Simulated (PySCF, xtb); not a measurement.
C₃H₈GeO, SMILES C/C=C/[O][GeH3].

GFN2-xTB run with xtb at its own geometry gives an orbital gap of 5.01 eV and a dipole moment of 1.07 D.

Geometry optimised at B3LYP-D3(BJ)/def2-SVP. The structure was generated by enumeration; whether it is a known compound was not checked. Other conformers were not sampled.

Task: What does PySCF with PBE/def2-TZVP give? (An estimate is asked for; the answer gives what the named calculation found.)

Result: gap 4.30 eV (levels -5.08 and -0.78 eV), dipole 1.38 D.
